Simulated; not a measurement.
The numbers below are computed, except where a source is named.
All-electron atom: V4.25+ in [Ar] 3d(up 0.5, down 0.25) (fractional occupations, a model configuration).

Code: a radial shooting solver on a logarithmic mesh with Libxc functionals. Model: scalar-relativistic Kohn-Sham, SCAN, spin-polarised, spherical densities, finite nucleus; meta-GGA in the generalised Kohn-Sham scheme; Fermi nuclear charge, rms radius 3.6002 fm.

Energy parts (hartree):
part                       energy
total                  -945.25998
kinetic                 954.20736
electron-nucleus      -2207.46208
Hartree                 351.76940
exchange-correlation    -43.77465

Orbitals (lengths in bohr, moments of r in powers of bohr; r(max) is where P^2 peaks):
| orbital | occ. | eigenvalue (hartree) | <r^4> | r(max) | <r> |
|---|---|---|---|---|---|
| 1s down | 1 | -200.1958 | 0.00009106 | 0.04350 | 0.06646 |
| 1s up | 1 | -200.1957 | 0.00009106 | 0.04350 | 0.06646 |
| 2s up | 1 | -24.76547 | 0.02191 | 0.2552 | 0.3073 |
| 2s down | 1 | -24.75897 | 0.02188 | 0.2551 | 0.3072 |
| 2p up | 3 | -21.01041 | 0.01749 | 0.2083 | 0.2737 |
| 2p down | 3 | -21.00534 | 0.01746 | 0.2082 | 0.2736 |
| 3s up | 1 | -4.81804 | 1.458 | 0.8084 | 0.9185 |
| 3s down | 1 | -4.80145 | 1.463 | 0.8085 | 0.9190 |
| 3p up | 3 | -3.78044 | 1.905 | 0.8275 | 0.9621 |
| 3p down | 3 | -3.76445 | 1.910 | 0.8277 | 0.9626 |
| 3d up | 0.5 | -2.18868 | 3.579 | 0.8138 | 1.057 |
| 3d down | 0.25 | -2.17220 | 3.585 | 0.8146 | 1.057 |

The highest occupied level is 3d down at -59.109 eV. Summed over all electrons, <r^2> = 10.20 bohr^2, which gives a Langevin (diamagnetic) susceptibility term of -8.08 x 10^-6 cm^3/mol. The electron density at the nucleus is 9936 e/bohr^3 (large components only). The spin density at the nucleus is -0.0698 e/bohr^3 (1s 0.0015, 2s -0.1649, 3s 0.0935).

The run behind this needed 0.13 s (wall time) on one thread (processor not recorded).
